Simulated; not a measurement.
Program: an electronic-structure code. Geometries: PBE0-D4/def2-TZVP. ΔE: electronic, gas phase. CCSD(T)/CBS adds triple-zeta CCSD(T) − MP2 to the extrapolated MP2 energy (def2 sets, frozen cores). This one scheme is used for every species. Functionals use def2-TZVPP. Each species was taken in one conformer, which may not be the lowest.

`O=C=NB(Cl)Cl` + H–F → `O=C=NB(F)Cl` + HCl  (ligand exchange at a B–Cl bond)

```tsv
level	ΔE (kJ/mol)
PBE-D4	-52.5
HF/def2-QZVPP	-81.4
```

(1) What does CCSD(T)/CBS give? (Best estimate.)

Largest T1 diagnostic among the species: 0.015.

Answers

(1) The program gave: -55.4 kJ/mol. The listed levels differ from it by 2.9, -26.0 kJ/mol.

From BLYP to BHLYP (50 % exact exchange), in def2-TZVPP and without D4, ΔE moves by −4.9 kJ/mol. The D4 term adds +5.7 kJ/mol with B3LYP and +3.0 kJ/mol with PBE0; it sums over pairs of atoms, weighted by their polarisabilities, and B3LYP, whose exchange is more repulsive, gets the larger term.

B3LYP here is the variant with VWN-RPA as its local correlation; programs differ in this.

CCSD(T)/CBS has its own doubt, a few kJ/mol and more with outer-core shells, so smaller differences from it don't rank the levels.

Wall times of runs on species here (2 to 6 atoms): CCSD(T)/def2-QZVPP single point (2 runs), 0.75 to 0.95 s each on 2 threads; PBE0-D4/def2-TZVP vibrational analysis (4 runs), 1.2 s to 3.2 min each on 2 to 4 threads. The processor was Arm Neoverse V2 (where recorded). Some hosts were shared, and the program was a development build.
